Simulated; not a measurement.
Reaction (redistribution): `BB(C)[SiH2]F` + `C[O][GeH]([F])[Cl]` → `BB(C)OC` + `F[SiH2][GeH]([F])[Cl]`

Gas-phase electronic energies from the program, PBE0-D4/def2-TZVP geometries. CCSD(T)/CBS adds triple-zeta CCSD(T) − MP2 to the extrapolated MP2 energy (def2 sets, frozen cores). DFT in def2-TZVPP. For Ge outer-core shells are correlated without core-valence functions, which leaves a few kJ/mol of doubt a bond. Scalar relativity is left out up to krypton. One conformer a species, not always the lowest.

```tsv
species	PBE0-D4 energy (Eh)
`BB(C)[SiH2]F`	-481.10947
`C[O][GeH]([F])[Cl]`	-2752.35418
`BB(C)OC`	-205.77762
`F[SiH2][GeH]([F])[Cl]`	-3027.72348
```

Q: Work out ΔE.

A: ΔE = (-205.77762) + (-3027.72348) − (-481.10947) − (-2752.35418) = -0.03745 Eh = -98.3 kJ/mol. CCSD(T)/CBS gives -99.2 kJ/mol.

Largest T1 diagnostic among the species: 0.013.

In def2-TZVPP, CCSD(T) changes the Hartree–Fock value by +4.6 kJ/mol (the triples alone add +1.1 kJ/mol) and MP2 changes it by +5.1 kJ/mol.

Wall times of runs on species here (8 to 13 atoms): PBE0-D4/def2-TZVPP single point (4 runs), 2.7 to 4.5 s each; CCSD(T)/def2-TZVPP single point (4 runs), 2.3 to 4.8 min each. They ran on 4 threads of Arm Neoverse N1 or Arm Neoverse V1. The hosts were shared, and the program was a development build.
